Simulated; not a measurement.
All-electron atom: Mn in [Ar] 3d5 4s2.

Calculated with a radial shooting solver on a logarithmic mesh with Libxc functionals: Dirac Kohn-Sham, PBE, spin-unpolarised, spherical densities, finite nucleus; open shells fill j = l - 1/2 first; Fermi nuclear charge, rms radius 3.7057 fm.

Energy parts (eV):
| part | energy |
|---|---|
| total | -31519.519 |
| kinetic | 31923.703 |
| electron-nucleus | -75302.736 |
| Hartree | 13273.339 |
| exchange-correlation | -1413.824 |

Orbitals (lengths in bohr, moments of r in powers of bohr):
orbital,occ.,eigenvalue (eV),<r^4>,<1/r>,<r^2>,<r>
1s1/2,2,-6428.098,0.00006401,24.93,0.004988,0.06090
2s1/2,2,-743.6455,0.01487,5.323,0.09216,0.2792
2p1/2,2,-636.8717,0.01120,5.266,0.07399,0.2451
2p3/2,4,-626.4420,0.01166,5.179,0.07564,0.2480
3s1/2,2,-85.8158,1.140,1.664,0.8372,0.8515
3p1/2,2,-55.3895,1.603,1.536,0.9523,0.8983
3p3/2,4,-54.1196,1.670,1.516,0.9717,0.9074
3d3/2,4,-6.8094,12.35,1.129,2.020,1.221
3d5/2,1,-6.6917,12.69,1.123,2.045,1.228
4s1/2,2,-5.1032,215.4,0.4208,11.15,3.095

The highest occupied level is 4s1/2 at -5.103 eV. For comparison, the ionisation energy in NIST's Atomic Spectra Database is 7.434 eV (measured). In exact Kohn-Sham theory the highest level is minus the ionisation energy, but local and semilocal functionals leave it too shallow, through self-interaction and a potential that decays too fast; potentials with the right tail come closer. Summed over all electrons, <r^2> = 40.53 bohr^2, which gives a Langevin (diamagnetic) susceptibility term of -32.1 x 10^-6 cm^3/mol.

Beside tabulated values, note that spin-unpolarised runs miss the spin-polarisation part of the exchange energy of open shells.

Run time: the calculation behind this took 0.09 s (wall time) on one thread (processor not recorded).
